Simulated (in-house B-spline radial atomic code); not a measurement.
RPA and G0W0 for He⁺, 1s1, highest spin, as one setting changes: the highest l of the empty states. Start: PBE. A dash marks a level of low quasi-particle weight. Computed with an all-electron radial atomic-structure program (B-spline basis): all electrons, non-relativistic, point nucleus, each spin shell either full or empty, empty states to the listed l with an (l + 1/2)⁻⁴ tail; G0W0 by contour deformation at full frequency.

With one electron the exact correlation energy is zero, so what RPA and GW give is self-correlation.

| highest l of the empty states | RPA summed (Eh) | RPA extrapolated (Eh) | G0W0 level (eV) |
| --- | --- | --- | --- |
| 2 | -0.021134 | -0.022003 | 1s up -53.75 |
| 3 | -0.021662 | -0.022062 | 1s up -53.76 |
| 4 | ? | ? | ? |
| 5 | -0.021951 | -0.022077 | 1s up -53.76 |
| 6 | -0.021997 | -0.022077 | 1s up -53.76 |
| 7 | ? | ? | ? |
| 8 | -0.022039 | -0.022075 | 1s up -53.76 |
| 9 | -0.022048 | -0.022073 | 1s up -53.76 |
| 10 | -0.022053 | -0.02207 | 1s up -53.76 |
| 11 | -0.022057 | -0.022069 | 1s up -53.76 |

Task: What belongs in the row for 4?

Result: RPA summed (Eh): -0.02186; RPA extrapolated (Eh): -0.022074; G0W0 level (eV): 1s up -53.76.

Task: What belongs in the row for 7?

Result: RPA summed (Eh): -0.022023; RPA extrapolated (Eh): -0.022076; G0W0 level (eV): 1s up -53.76.

Run times: 10 timed runs behind this took 0.1 to 0.2 s of wall time each (median 0.1 s), on one thread (processor not recorded).
